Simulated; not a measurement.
Bk LV, configuration [Kr] 4d7. Calculated with a radial shooting solver on a logarithmic mesh with Libxc functionals: scalar-relativistic Kohn-Sham, SCAN, spin-polarised, spherical densities, finite nucleus; open shells are filled with parallel spins first (spin-orbit coupling, left out, can overturn this in heavy ions); meta-GGA in the generalised Kohn-Sham scheme; Fermi nuclear charge, rms radius 5.82 fm (estimated from 0.836 A^(1/3) + 0.57 fm).

Radial electron density D(r) = 4 pi r^2 rho(r):

```
   r/bohr * D(r) (the largest magnitude, 193, reaches the edge; | marks zero)
0.0008561 |      *
 0.001106 |        *
 0.001417 |            *
 0.001831 |                *
 0.002346 |                    *
  0.00303 |                          *
 0.003883 |                               *
 0.005016 |                                    *
 0.006428 |                                       *
 0.008303 |                                        *
  0.01064 |                                      *
  0.01374 |                                   *
  0.01761 |                                   *
  0.02275 |                                        *
  0.02916 |                                                *
  0.03766 |                                                      *
  0.04826 |                                                   *
  0.06234 |                                           *
  0.07989 |                                           *
   0.1032 |                                                  *
   0.1333 |                                           *
   0.1708 |                          *
   0.2207 |                    *
   0.2828 |                     *
   0.3653 |            *
   0.4681 |  *
   0.6046 *
   0.7748 *
    1.001 *
```

D(r) has 4 maxima, at r = 0.00766, 0.0389, 0.107, 0.263 bohr, and minima at 0.0159, 0.0697, 0.210 bohr, inside which lie 1.83, 10.81, 29.14 electrons.

The run behind this took 0.19 s of wall time on one thread (processor not recorded).
